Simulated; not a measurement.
Geometry optimisation, DFT PBE, scalar-relativistic, plane waves, PAW.

Input:

```yaml
accuracy: low
crystal:
  lattice:
    - [5.727565, 0.0, 0.0]
    - [4.295674, 7.440325, 0.0]
    - [0.0, 0.0, 20.014806]
  atoms:
    - { symbol: Al, position: [0.0, 0.0, 0.049963] }
    - { symbol: Al, position: [0.5, 0.0, 0.049963] }
    - { symbol: Al, position: [0.0, 0.3333333, 0.049963] }
    - { symbol: Al, position: [0.5, 0.3333333, 0.049963] }
    - { symbol: Al, position: [0.0, 0.6666667, 0.049963] }
    - { symbol: Al, position: [0.5, 0.6666667, 0.049963] }
    - { symbol: Al, position: [0.1666667, 0.1111111, 0.16679] }
    - { symbol: Al, position: [0.6666667, 0.1111111, 0.16679] }
    - { symbol: Al, position: [0.1666667, 0.4444444, 0.16679] }
    - { symbol: Al, position: [0.6666667, 0.4444444, 0.16679] }
    - { symbol: Al, position: [0.1666667, 0.7777778, 0.16679] }
    - { symbol: Al, position: [0.6666667, 0.7777778, 0.16679] }
    - { symbol: Al, position: [-0.1666667, 0.2222222, 0.2836169] }
    - { symbol: Al, position: [0.3333333, 0.2222222, 0.2836169] }
    - { symbol: Al, position: [-0.1666667, 0.5555556, 0.2836169] }
    - { symbol: Al, position: [0.3333333, 0.5555556, 0.2836169] }
    - { symbol: Al, position: [-0.1666667, 0.8888889, 0.2836169] }
    - { symbol: Al, position: [0.3333333, 0.8888889, 0.2836169] }
    - { symbol: Al, position: [0.0, 0.0, 0.4004438] }
    - { symbol: Al, position: [0.5, 0.0, 0.4004438] }
    - { symbol: Al, position: [0.0, 0.3333333, 0.4004438] }
    - { symbol: Al, position: [0.5, 0.3333333, 0.4004438] }
    - { symbol: Al, position: [0.0, 0.6666667, 0.4004438] }
    - { symbol: Al, position: [0.5, 0.6666667, 0.4004438] }
    - { symbol: As, position: [0.3345242, 0.5559262, 0.4913765] }
basis:
  ecutwfc: 420.0
kpoints:
  mp_grid: { grid: [2, 2, 1] }
hamiltonian:
  xc: pbe
  pseudopotentials: { kind: paw, paw: { folder: soft_1 } }
scf:
  occupations: { method: fermi_dirac, width: 0.05 }
  lower_state_search: "off"
relax:
  f_tol: 0.08
  max_steps: 25
  adjacent_minimum: "off"
  constraints: [{ sites: [0, 1, 2, 3, 4, 5] }]
```

Command:

```bash
$ dft run input.yaml --threads 1 --pin off --max-ram 3072MiB --backend cpu --events-out ev --progress --plain --runs-dir out
```

**Question.** Where does it end, and by what steps?

**Answer.** It converged. The threshold is loose, so the end isn't yet a minimum. Limits of this set-up: coarse k mesh, thin slab, slab without dipole correction, odd electron count without spin, low accuracy level. After 2 steps the energy has fallen by 0.301 eV; Al22 moved furthest, 0.22 Å.

```csv
step,energy less start (eV),largest force component (eV/Å),accepted
0,0.0000,0.917,yes
1,-0.2778,0.250,yes
2,-0.3013,0.063,yes
```

```xyz
25
Lattice="5.7276 0.0000 0.0000 4.2957 7.4403 0.0000 0.0000 0.0000 20.0148" Properties=species:S:1:pos:R:3
Al 0.000 0.000 1.000
Al 2.864 0.000 1.000
Al 1.432 2.480 1.000
Al 4.296 2.480 1.000
Al 2.864 4.960 1.000
Al 5.728 4.960 1.000
Al 1.415 0.782 3.398
Al 4.279 0.779 3.397
Al 2.832 3.248 3.401
Al 5.700 3.265 3.405
Al 4.279 5.757 3.405
Al 7.120 5.744 3.408
Al -0.044 1.583 5.660
Al 2.830 1.574 5.675
Al 1.385 4.069 5.704
Al 4.245 4.068 5.753
Al 2.821 6.601 5.719
Al 5.681 6.582 5.681
Al -0.035 -0.032 8.002
Al 2.805 -0.091 8.148
Al 1.400 2.336 7.957
Al 4.231 2.292 8.104
Al 2.682 4.954 8.100
Al 5.800 4.918 8.101
As 4.236 4.099 9.823
```

Whether the end is a true minimum wasn't checked by a vibrational analysis.

Run time: 38 s on 1 thread of Arm Neoverse V1, with other jobs on the host, peak memory 0.94 GiB.
